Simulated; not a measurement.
Hs+, configuration [Rn] 5f14 6d5 7s1 6f1 (not the ground configuration). All-electron calculation, Dirac Kohn-Sham, PBE, spin-unpolarised, spherical densities, finite nucleus; open shells are shared between the two j in proportion to 2j + 1; Fermi nuclear charge, rms radius 5.97 fm (estimated from 0.836 A^(1/3) + 0.57 fm). Program: a radial shooting solver on a logarithmic mesh with Libxc functionals.

Normalised radial functions P(r) = r R(r) (large component), r in bohr:

| r | 6p3/2 | 5f7/2 |
|---|---|---|
| 0.001571 | 0.0056 | 0.0000 |
| 0.002216 | 0.0102 | 0.0000 |
| 0.00315 | 0.0184 | 0.0000 |
| 0.004444 | 0.0322 | 0.0000 |
| 0.006268 | 0.0545 | 0.0001 |
| 0.008913 | 0.0891 | 0.0002 |
| 0.01257 | 0.1345 | 0.0009 |
| 0.01788 | 0.1835 | 0.0030 |
| 0.02522 | 0.2072 | 0.0096 |
| 0.03557 | 0.1612 | 0.0288 |
| 0.05058 | 0.0038 | 0.0804 |
| 0.07134 | -0.2055 | 0.1929 |
| 0.1014 | -0.2647 | 0.3942 |
| 0.1431 | 0.0131 | 0.6182 |
| 0.2018 | 0.3632 | 0.6615 |
| 0.287 | 0.1682 | 0.2538 |
| 0.4048 | -0.4367 | -0.5250 |
| 0.5756 | -0.3938 | -1.1517 |
| 0.812 | 0.4559 | -1.1474 |
| 1.145 | 1.0186 | -0.7242 |
| 1.629 | 0.7971 | -0.2992 |
| 2.297 | 0.3273 | -0.0815 |
| 3.267 | 0.0655 | -0.0122 |
| 4.608 | 0.0057 | -0.0009 |
| 6.5 | 0.0002 | 0.0000 |
| 9.242 | 0.0000 | 0.0000 |
| 13.04 | 0.0000 | 0.0000 |
| 18.54 | 0.0000 | 0.0000 |
| 26.15 | 0.0000 | 0.0000 |

6p3/2: eigenvalue -56.067 eV, 4 radial nodes at r = 0.0509, 0.142, 0.316, 0.686 bohr, <r> = 1.35 bohr, 90 % of the charge inside 1.94 bohr. 5f7/2: eigenvalue -55.866 eV, 1 radial node at r = 0.324 bohr, <r> = 0.813 bohr, 90 % of the charge inside 1.24 bohr.

Run time: the run behind this needed 0.22 s (wall time) on one thread (processor not recorded).
